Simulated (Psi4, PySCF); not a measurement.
C$_{4}$H$_{6}$F$_{2}$Ge (SMILES C=[CH][Ge]([F])([F])[CH]=C), singlet, geometry from GFN2-xTB, atoms displaced at random by about 0.08 Å a coordinate. Base run: PySCF with R2SCAN/STO-3G, gradient.

The PySCF input:
```python
from pyscf import gto, scf, dft

mol = gto.M(
    atom='''
C    -2.81664975    0.64377438    0.42614924
C    -1.44518626    1.18334823    0.33904017
Ge   -0.06245678   -0.02938443   -0.13559529
F     0.45936417    0.44938766   -1.70800542
F    -0.71747751   -1.63777681   -0.22701411
C     1.77227153   -0.04026880    1.09025277
C     2.81107152   -0.21972356    0.40465154
H    -3.01572080   -0.36234170    0.30048704
H    -3.63632553    1.21308283    0.41888593
H    -1.55116589    2.14268411    0.55434887
H     1.56178112   -0.55846964    2.06949900
H     2.84955751    0.22109070   -0.48740274
H     3.67538134   -0.22616594    1.03113551
''',
    basis='sto-3g',
    verbose=4,
)

mf = dft.RKS(mol)
mf.xc = 'r2scan'
mf.kernel()
g = mf.nuc_grad_method()
grad = g.kernel()
```

Programs used: Psi4, PySCF; a row that names a program was run with it.

The coordinate followed is y of atom 3.

Variants of this job, named by their change:

| change | dE/dx (Eh/bohr) | net force (Eh/bohr) |
|---|---|---|
| base | -0.029156 | 0.004514 |
| grid_response = on | -0.029283 | 0.000000 |
| code = psi4 | -0.029754 | 0.004092 |
| conv_tol = 1e-6 | -0.029133 | 0.004514 |
| conv_tol = 1e-11 | -0.029156 | 0.004514 |
| density fitting = on | -0.029153 | 0.004513 |
| finite difference step (bohr) = 1e-3; conv_tol = 1e-11 | -0.029283 | - |
| finite difference step (bohr) = 0.05; conv_tol = 1e-11 | -0.029345 | - |
| finite difference step (bohr) = 0.2; conv_tol = 1e-11 | -0.030131 | - |
| finite difference step (bohr) = 0.01; conv_tol = 1e-11 | -0.029286 | - |
| density fitting = on; auxbasis_response = off | -0.029078 | 0.007861 |
| grids.level = 0; grid_response = on | -0.028171 | 0.000000 |

The net force is zero for an exact gradient.
